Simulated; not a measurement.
Two isomers of C2H6N2Si: A = `C=N/C=N/[SiH3]`, B = `C[SiH]1N=C1N`.

Isolated molecules relaxed with PBE0-D4/def2-TZVP; ΔE leaves out vibrations. CCSD(T)/CBS is the MP2 limit (def2-TZVPP, def2-QZVPP) plus CCSD(T) − MP2 in def2-TZVPP, frozen cores. Functionals use def2-TZVPP. B3LYP here is the variant with VWN-RPA as its local correlation; programs differ in this. One conformer a species, not always the lowest.

Question: Which isomer does CCSD(T)/CBS put lower? Give the gap. (An estimate is asked.)

Answer: The calculation gave: B, by 41.1 kJ/mol.

Question: Give E(B) − E(A) in kJ/mol with MP2/def2-TZVPP, B3LYP, ωB97M-V, CCSD(T)/def2-TZVPP, r2SCAN-D4, PBE0-D4, B2PLYP. (Estimate.)

Answer: Computed: MP2/def2-TZVPP -50.4, B3LYP -29.8, ωB97M-V -48.6, CCSD(T)/def2-TZVPP -32.7, r2SCAN-D4 -55.4, PBE0-D4 -59.7, B2PLYP -34.7. None reverses the order clearly.

Largest T1 diagnostic: 0.015.

From PBE to PBE0 (25 % exact exchange), in def2-TZVPP and without D4, E(B) − E(A) moves by −3.4 kJ/mol. In def2-TZVPP, CCSD(T) changes the Hartree–Fock value by −33.7 kJ/mol (the triples alone add −2.3 kJ/mol) and MP2 changes it by −51.4 kJ/mol.

Wall-clock times of runs on species here (11 atoms): PBE0-D4/def2-TZVPP single point (2 runs), 2.6 to 2.7 s each; CCSD(T)/def2-TZVPP single point (2 runs), 2.1 to 2.2 min each. They ran on 4 threads of Arm Neoverse V1. The hosts were shared with other jobs. The program was a development build.
